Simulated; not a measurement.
The numbers below are computed, except where a source is named.
The radium ion Ra4+, 84 electrons, occupied as [Hg] 6p4 (the NIST ground configuration).

Level of theory: Dirac Kohn-Sham, PBE, spin-unpolarised, spherical densities, finite nucleus; open shells fill j = l - 1/2 first; Fermi nuclear charge, rms radius 5.7211 fm (a radial shooting solver on a logarithmic mesh with Libxc functionals).

Energy parts (eV):
| part | energy |
|---|---|
| total | -681248.22 |
| kinetic | 815162.23 |
| electron-nucleus | -1738430.11 |
| Hartree | 254003.24 |
| exchange-correlation | -11983.58 |

Orbitals (lengths in bohr, moments of r in powers of bohr; r(max) is where P^2 peaks; r(90%) holds 90 % of the orbital's charge):
orbital  occ.  eigenvalue (eV)  r(90%)    r(max)
1s1/2       2        -103937.5  0.0269  0.008784
2s1/2       2        -19113.75  0.0953   0.05190
2p1/2       2        -18418.93  0.0829   0.03743
2p3/2       4        -15343.95  0.0957   0.04586
3s1/2       2        -4768.309   0.232    0.1462
3p1/2       2        -4449.760   0.224    0.1357
3p3/2       4        -3749.827   0.248    0.1525
3d3/2       4        -3231.951   0.223    0.1177
3d5/2       6        -3086.780   0.229    0.1222
4s1/2       2        -1197.474   0.493    0.3265
4p1/2       2        -1055.390   0.497    0.3229
4p3/2       4        -877.1996   0.547    0.3561
4d3/2       4        -647.1507   0.561    0.3450
4d5/2       6        -614.0412   0.576    0.3547
4f5/2       6        -312.9462   0.602    0.3059
4f7/2       8        -304.7126   0.610    0.3103
5s1/2       2        -277.8798    1.04    0.6899
5p1/2       2        -224.9448    1.10    0.7141
5p3/2       4        -185.8051    1.21    0.7865
5d3/2       4        -108.6679    1.43    0.8669
5d5/2       6        -103.0733    1.47    0.8919
6s1/2       2         -69.3868    2.30     1.503
6p1/2       2         -54.4779    2.57     1.648
6p3/2       2         -47.7911    2.84     1.825

The highest occupied level is 6p3/2 at -47.791 eV. Summed over all electrons, <r^2> = 44.95 bohr^2, which gives a Langevin (diamagnetic) susceptibility term of -35.6 x 10^-6 cm^3/mol. The electron density at the nucleus is 4.434e+06 e/bohr^3.

Run time: the run behind this took 0.15 s (wall time) on one thread (processor not recorded).
